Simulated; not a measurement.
Consider the redistribution: `CB(N)P` + `Cl[SiH]1CN1` → `CB(N)Cl` + `P[SiH]1CN1`.

Gas-phase electronic energies from the program, PBE0-D4/def2-TZVP geometries. CCSD(T)/CBS is the MP2 limit (def2-TZVPP, def2-QZVPP) plus CCSD(T) − MP2 in def2-TZVPP, frozen cores. This one scheme is used for every species. Functionals use def2-TZVPP. HSE06 is defined as in plane-wave codes. Each species was taken in one conformer, which may not be the lowest.

```csv
level,ΔE (eV)
r2SCAN0-D4,-0.07
CAM-B3LYP-D4,-0.04
B2PLYP,-0.06
HSE06,-0.09
```

Task: What does CCSD(T)/CBS give? (Best estimate.)

Result: the program gave: -0.05 eV. The listed levels differ from it by -0.02, 0.01, -0.01, -0.04 eV.

Largest T1 diagnostic among the species: 0.014.

In def2-TZVPP, CCSD(T) changes the Hartree–Fock value by −0.06 eV (the triples alone add −0.01 eV) and MP2 changes it by −0.05 eV. From BLYP to BHLYP (50 % exact exchange), in def2-TZVPP and without D4, ΔE moves by +0.04 eV. At CCSD(T), def2-SVP lies −0.09 eV from the extrapolated value and def2-TZVPP −0.02 eV.

CCSD(T)/CBS has its own doubt, a few kJ/mol and more with outer-core shells, so smaller differences from it don't rank the levels.

Wall times of runs on species here (8 to 11 atoms): CCSD(T)/def2-SVP single point (4 runs), 2.8 to 4.4 s each; PBE0-D4/def2-TZVP vibrational analysis (4 runs), 91 s to 3.3 min each. They ran on 2 threads of various AMD EPYC, Arm Neoverse and Intel Xeon processors. The hosts were shared, and the program was a development build.
